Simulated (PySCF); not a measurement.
# Do core-level shifts follow atomic charges?

Species: C₅H₁₃AsGe.
SMILES with atom numbers: `[CH2:1]=[CH:2][CH2:3][AsH:4][GeH2:5][CH2:6][CH3:7]`

Binding energies: delta-SCF UKS SCAN, pcX-2 on the ionised atom, pcseg-1 elsewhere, spin-free X2C (PySCF 2.14.0). Charges: PBE0/pcSseg-1 ground-state density, for the ionised atom.

| atom | environment | C 1s (eV) | Mulliken (e) | IAO (e) | Hirshfeld (e) | ESP (e) |
| --- | --- | --- | --- | --- | --- | --- |
| C1 | terminal =CH2 carbon | 289.75 | -0.166 | -0.325 | -0.106 | -0.537 |
| C6 | sp3 carbon bound to germanium | 290.04 | -0.511 | -0.483 | -0.147 | -0.093 |
| C2 | alkene CH carbon | 290.40 | -0.224 | -0.129 | -0.044 | -0.192 |
| C3 | allylic carbon | 290.43 | -0.311 | -0.418 | -0.116 | +0.028 |
| C7 | methyl carbon | 290.55 | -0.281 | -0.402 | -0.116 | -0.261 |

How well does each charge scheme correlate with the binding energies over these sites?

ESP: r = 0.60, slope 0.9 eV per e; Hirshfeld: r = 0.26, slope 2.3 eV per e; IAO: r = 0.12, slope 0.3 eV per e; Mulliken: r = -0.04, slope -0.1 eV per e. ESP charges have the highest r, on only 5 points.

The point-charge model writes a binding energy as kq + V + constant, with V the potential of the other atoms' charges at the site. What does it give with the Hirshfeld charges?

V = Σ 14.40 eV Å × q/r over all other atoms: +0.96 eV at C1, +1.61 eV at C6, -0.20 eV at C2, +1.27 eV at C3, +1.11 eV at C7. Fitting binding energy − V to q gives k = 20.3 eV per e and leaves an rms residual of 0.28 eV, against 0.29 eV for the fit on q alone. The model has no term for differences in relaxation between sites.

The unrestricted hole states depart most from a pure doublet (⟨S²⟩ = 0.75; over 0.85 named) for C 1s of C2 (0.85), which makes this value less certain. One conformer (not necessarily the lowest) at the PBE0-D3(BJ)/def2-SVP geometry, without solvent, vibrations or thermal averaging.

The values belong to the conformer `[CH2:1]=[CH:2][CH2:3][AsH:4][GeH2:5][CH2:6][CH3:7]`: C1–C2–C3–As4 111°, C2–C3–As4–Ge5 -48°, C3–As4–Ge5–C6 -166°, As4–Ge5–C6–C7 -179°.

Of two timed runs behind this (inputs of 20 atoms), the shorter needed 1.7 min of wall time and the longer 3.5 min, on one thread of Arm Neoverse N1. Among them: PBE0/pcSseg-1 NMR shielding, 1.7 min. The hosts were shared with other jobs.
